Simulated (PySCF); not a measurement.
Ionisation energy of Ac⁵⁰⁺ by level of theory

Ac⁵⁰⁺ [Kr] 4d3 [4d3/2^3, M_J = 3/2] → Ac⁵¹⁺ [Kr] 4d2 [4d3/2^2, M_J = 2], as a difference of total energies. All numbers are calculated (PySCF 2.14, the two-component X2C-1e Hamiltonian, in an even-tempered Gaussian basis (16 s from 7.4 bohr⁻², ratio 2.8; 14 p from 9.6 bohr⁻², ratio 2.8; 9 d from 9.6 bohr⁻², ratio 2.8; 3 f from 36 bohr⁻², ratio 3)). Correlated levels: [Ar] 3d10 frozen; the 90 highest virtual spinors dropped. "Screened" scales the spin-orbit matrix elements by Boettger's factors to mimic the two-electron term; Breit and QED terms are absent.

| method | ionisation energy (eV) |
| --- | --- |
| GHF (spin-free) | 2810.8 |
| GMP2 (spin-free) | 2810.6 |
| GHF (screened spin-orbit) | 2833.9 |
| GMP2 (screened spin-orbit) | 2834.4 |

Breit and QED terms and the two-electron picture change are absent.

The spin-free rows relax to the high-spin LS determinant and lack the spin-orbit shift.

The labels give the starting determinants; with spin-orbit coupling the two ends relaxed to ⟨J²⟩ = 3.76, ⟨L²⟩ = 7.65, ⟨S²⟩ = 2.19 and ⟨J²⟩ = 6.01, ⟨L²⟩ = 10.20, ⟨S²⟩ = 1.66.

For comparison: 2833 ± 4 eV (theoretical estimate listed by NIST; NIST Atomic Spectra Database, ionization energies).
